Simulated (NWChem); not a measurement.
Species: AlH₅SO₃; SMILES of its parts S.[OH][Al]([OH])[OH]

```xyz
10

Al    -0.0298     0.6668     0.0450
O      1.6351     0.8315     0.4993
H      2.2216     1.3549    -0.0692
O     -0.5650     1.5524    -1.3357
H     -1.5075     1.5996    -1.5564
O     -1.1138     0.2210     1.3577
H     -1.1218     0.7429     2.1765
S      0.0292    -1.8695    -0.3923
H      1.2703    -1.7220     0.1581
H     -0.5931    -1.5719     0.8123
```
Atoms are numbered in this order, from 1.

Results from NWChem. Geometry: optimised at PBE-D3(BJ)/def2-SVP. Total energies compare along this basis series because the functional is fixed.

```csv
level,basis functions,energy (Ha),highest occupied level (eV),orbital gap (eV),dipole (D)
PBE0/pcseg-1,103,-868.9018,-8.34,8.29,1.07
PBE0/aug-pcseg-1,168,-868.9303,-8.42,7.72,1.23
PBE0/pcseg-2,228,-869.1239,-8.36,8.10,1.19
PBE0/STO-3G,38,-858.4090,-2.76,8.71,1.04
PBE0/def2-SVP,103,-868.5988,[?],[?],1.11
```

### Question
Some entries are withheld; supply them.

### Answer

- PBE0/def2-SVP, highest occupied level (eV): -8.01
- PBE0/def2-SVP, orbital gap (eV): 8.43
